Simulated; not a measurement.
The structure below was handed to an optimiser as a first guess. Al(O)H, start shape: bent 90.

```xyz
3

Al    -0.0375     0.0000    -0.7375
O      1.1251     0.0000     0.4251
H     -1.0875     0.0000     0.3125
```
Charge 0, spin multiplicity 1.

Method: frozen-core MP2/def2-TZVP, restricted.

After 9 energy evaluations the energy has fallen by 160.0 kJ/mol and the intended bonds are there, in a shape that is linear. The end point (C∞v): minimum.

Final distances Al1–O2 1.618 Å, Al1–H3 1.562 Å; angles at Al1 180°.

Bonds are judged by distance (1.2 times the sum of covalent radii, 1.32 for bridging hydrogen, 1.5 where pieces are held stiffly; atoms across a flat four-ring of two O, N, S or halogen bridges, and doubly bridged s-block atoms, are not joined).
